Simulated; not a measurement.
No3+, configuration [Rn] 5f13.

All-electron calculation, scalar-relativistic Kohn-Sham, PW91, spin-unpolarised, spherical densities, finite nucleus; Fermi nuclear charge, rms radius 5.9 fm (estimated from 0.836 A^(1/3) + 0.57 fm). Program: a radial shooting solver on a logarithmic mesh with Libxc functionals.

Energy parts (hartree):
| part | energy |
|---|---|
| total | -36542.5089 |
| kinetic | 45157.5644 |
| electron-nucleus | -94420.7970 |
| Hartree | 13293.8854 |
| exchange-correlation | -573.1617 |

Orbitals (lengths in bohr, moments of r in powers of bohr):
| orbital | occ. | eigenvalue (hartree) | <r^2> |
|---|---|---|---|
| 1s | 2 | -5511.654 | 0.0001927 |
| 2s | 2 | -1074.798 | 0.002838 |
| 2p | 6 | -855.9141 | 0.002706 |
| 3s | 2 | -280.7607 | 0.01824 |
| 3p | 6 | -221.3811 | 0.02051 |
| 3d | 10 | -177.8793 | 0.01727 |
| 4s | 2 | -76.37999 | 0.08242 |
| 4p | 6 | -57.07083 | 0.09938 |
| 4d | 10 | -40.49158 | 0.1073 |
| 4f | 14 | -23.94218 | 0.1005 |
| 5s | 2 | -18.52999 | 0.3325 |
| 5p | 6 | -12.29581 | 0.4325 |
| 5d | 10 | -6.56045 | 0.5798 |
| 5f | 13 | -1.35181 | 1.225 |
| 6s | 2 | -3.46010 | 1.589 |
| 6p | 6 | -2.01123 | 2.546 |

The highest occupied level is 5f at -36.785 eV. The density falls to 0.001 e/bohr^3 at r = 3.25 bohr. Summed over all electrons, <r^2> = 47.03 bohr^2, which gives a Langevin (diamagnetic) susceptibility term of -37.2 x 10^-6 cm^3/mol. For comparison, the ionisation energy in NIST's Atomic Spectra Database is 41.5 eV (semi-empirical). In exact Kohn-Sham theory the highest level is minus the ionisation energy, but local and semilocal functionals leave it too shallow, through self-interaction and a potential that decays too fast; potentials with the right tail come closer.

Beside tabulated values, note that spin-unpolarised runs miss the spin-polarisation part of the exchange energy of open shells, and scalar-relativistic runs lack spin-orbit coupling.

Timing: the run behind this needed 0.2 s of wall time on one thread (processor not recorded).
